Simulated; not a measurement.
The tellurium ion Te2+, configuration [Kr] 4d10 5s2 5p2.

Calculated with a radial shooting solver on a logarithmic mesh with Libxc functionals: scalar-relativistic Kohn-Sham, TASK exchange with Perdew-Wang LDA correlation, spin-polarised, spherical densities, finite nucleus; open shells are filled with parallel spins first (spin-orbit coupling, left out, can overturn this in heavy ions); meta-GGA in the generalised Kohn-Sham scheme; Fermi nuclear charge, rms radius 4.7423 fm.

Energy parts (eV):
part                       energy
total                 -184842.887
kinetic                193635.708
electron-nucleus      -446186.680
Hartree                 72444.044
exchange-correlation    -4735.959

Orbitals (lengths in bohr, moments of r in powers of bohr; r(90%) holds 90 % of the orbital's charge):
| orbital | occ. | eigenvalue (eV) | r(90%) | <r> |
|---|---|---|---|---|
| 1s up | 1 | -31706.94 | 0.0501 | 0.02784 |
| 1s down | 1 | -31706.83 | 0.0501 | 0.02784 |
| 2s up | 1 | -4901.171 | 0.185 | 0.1200 |
| 2s down | 1 | -4901.140 | 0.185 | 0.1200 |
| 2p up | 3 | -4400.581 | 0.171 | 0.1049 |
| 2p down | 3 | -4400.499 | 0.171 | 0.1049 |
| 3s up | 1 | -998.6972 | 0.474 | 0.3222 |
| 3s down | 1 | -998.6278 | 0.474 | 0.3222 |
| 3p up | 3 | -835.1718 | 0.481 | 0.3202 |
| 3p down | 3 | -835.0859 | 0.481 | 0.3202 |
| 3d up | 5 | -587.2252 | 0.467 | 0.2968 |
| 3d down | 5 | -587.1413 | 0.467 | 0.2968 |
| 4s up | 1 | -189.4602 | 1.11 | 0.7681 |
| 4s down | 1 | -189.3055 | 1.11 | 0.7684 |
| 4p up | 3 | -138.2430 | 1.21 | 0.8241 |
| 4p down | 3 | -138.1030 | 1.21 | 0.8239 |
| 4d up | 5 | -62.9244 | 1.49 | 0.9718 |
| 4d down | 5 | -62.5952 | 1.47 | 0.9637 |
| 5s up | 1 | -35.0118 | 2.89 | 1.995 |
| 5s down | 1 | -32.1549 | 2.84 | 1.954 |
| 5p up | 2 | -23.6379 | 3.34 | 2.303 |

The highest occupied level is 5p up at -23.638 eV. Spin moment in Bohr magnetons: 2.

Empty levels of this run are not shown, since the potential may be unsettled where no density lies.

Cost: the calculation behind this took 0.3 s on one thread (processor not recorded).
